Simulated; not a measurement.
Species: Nb34+. Configuration: [He] 2s2 2p3. All-electron calculation, scalar-relativistic Kohn-Sham, r2SCAN, spin-polarised, spherical densities, finite nucleus; open shells are filled with parallel spins first (spin-orbit coupling, left out, can overturn this in heavy ions); meta-GGA in the generalised Kohn-Sham scheme; Fermi nuclear charge, rms radius 4.324 fm. Program: a radial shooting solver on a logarithmic mesh with Libxc functionals.

Normalised radial functions P(r) = r R(r), r in bohr:

| r | 1s up | 2s down | 2p down |
|---|---|---|---|
| 0.00189 | 1.0301 | 0.3505 | 0.0090 |
| 0.002114 | 1.1358 | 0.3863 | 0.0110 |
| 0.002346 | 1.2425 | 0.4223 | 0.0133 |
| 0.002624 | 1.3670 | 0.4643 | 0.0163 |
| 0.002911 | 1.4919 | 0.5064 | 0.0196 |
| 0.003256 | 1.6369 | 0.5552 | 0.0240 |
| 0.003642 | 1.7930 | 0.6074 | 0.0294 |
| 0.004042 | 1.9479 | 0.6592 | 0.0355 |
| 0.004521 | 2.1256 | 0.7182 | 0.0434 |
| 0.005016 | 2.3002 | 0.7758 | 0.0523 |
| 0.00561 | 2.4981 | 0.8407 | 0.0639 |
| 0.006225 | 2.6902 | 0.9031 | 0.0770 |
| 0.006963 | 2.9047 | 0.9719 | 0.0939 |
| 0.007726 | 3.1092 | 1.0364 | 0.1129 |
| 0.008642 | 3.3328 | 1.1053 | 0.1373 |
| 0.009666 | 3.5567 | 1.1723 | 0.1668 |
| 0.01073 | 3.7614 | 1.2308 | 0.1995 |
| 0.012 | 3.9740 | 1.2877 | 0.2414 |
| 0.01331 | 4.1594 | 1.3325 | 0.2874 |
| 0.01489 | 4.3401 | 1.3688 | 0.3458 |
| 0.01652 | 4.4845 | 1.3882 | 0.4094 |
| 0.01848 | 4.6078 | 1.3897 | 0.4892 |
| 0.0205 | 4.6859 | 1.3692 | 0.5750 |
| 0.02293 | 4.7237 | 1.3190 | 0.6811 |
| 0.02565 | 4.7069 | 1.2347 | 0.8023 |
| 0.02846 | 4.6373 | 1.1219 | 0.9291 |
| 0.03184 | 4.5005 | 0.9594 | 1.0809 |
| 0.03533 | 4.3148 | 0.7679 | 1.2357 |
| 0.03951 | 4.0532 | 0.5168 | 1.4155 |
| 0.04384 | 3.7573 | 0.2427 | 1.5923 |
| 0.04904 | 3.3897 | -0.0929 | 1.7892 |
| 0.05441 | 3.0139 | -0.4364 | 1.9737 |
| 0.06086 | 2.5867 | -0.8311 | 2.1676 |
| 0.06808 | 2.1538 | -1.2366 | 2.3473 |
| 0.07554 | 1.7632 | -1.6062 | 2.4920 |
| 0.08449 | 1.3713 | -1.9761 | 2.6131 |
| 0.09375 | 1.0461 | -2.2732 | 2.6835 |
| 0.1049 | 0.7474 | -2.5215 | 2.7051 |
| 0.1164 | 0.5222 | -2.6688 | 2.6684 |
| 0.1301 | 0.3357 | -2.7241 | 2.5627 |
| 0.1444 | 0.2104 | -2.6738 | 2.4037 |
| 0.1615 | 0.1187 | -2.5138 | 2.1731 |
| 0.1807 | 0.0619 | -2.2586 | 1.8937 |
| 0.2005 | 0.0312 | -1.9584 | 1.6065 |
| 0.2242 | 0.0136 | -1.5973 | 1.2878 |
| 0.2488 | 0.0057 | -1.2566 | 1.0021 |
| 0.2783 | 0.0020 | -0.9143 | 0.7241 |
| 0.3088 | 0.0007 | -0.6403 | 0.5062 |
| 0.3454 | 0.0002 | -0.4060 | 0.3216 |
| 0.3832 | 0.0000 | -0.2469 | 0.1968 |
| 0.4286 | 0.0000 | -0.1323 | 0.1066 |
| 0.4794 | 0.0000 | -0.0641 | 0.0524 |
| 0.532 | 0.0000 | -0.0295 | 0.0246 |
| 0.595 | 0.0000 | -0.0114 | 0.0097 |
| 0.6603 | 0.0000 | -0.0041 | 0.0036 |
| 0.7385 | 0.0000 | -0.0012 | 0.0011 |
| 0.8195 | 0.0000 | -0.0003 | 0.0003 |
| 0.9166 | 0.0000 | -0.0001 | 0.0001 |
| 1.017 | 0.0000 | 0.0000 | 0.0000 |
| 1.138 | 0.0000 | 0.0000 | 0.0000 |

1s up: eigenvalue -21276 eV, 0 radial nodes, <r> = 0.0360 bohr, 90 % of the charge inside 0.0645 bohr. 2s down: eigenvalue -4687.4 eV, 1 radial node at r = 0.0476 bohr, <r> = 0.152 bohr, 90 % of the charge inside 0.232 bohr. 2p down (empty): eigenvalue -4448.8 eV, 0 radial nodes, <r> = 0.131 bohr, 90 % of the charge inside 0.211 bohr.

Run time: the calculation behind this took 0.1 s (wall time) on one thread (processor not recorded).
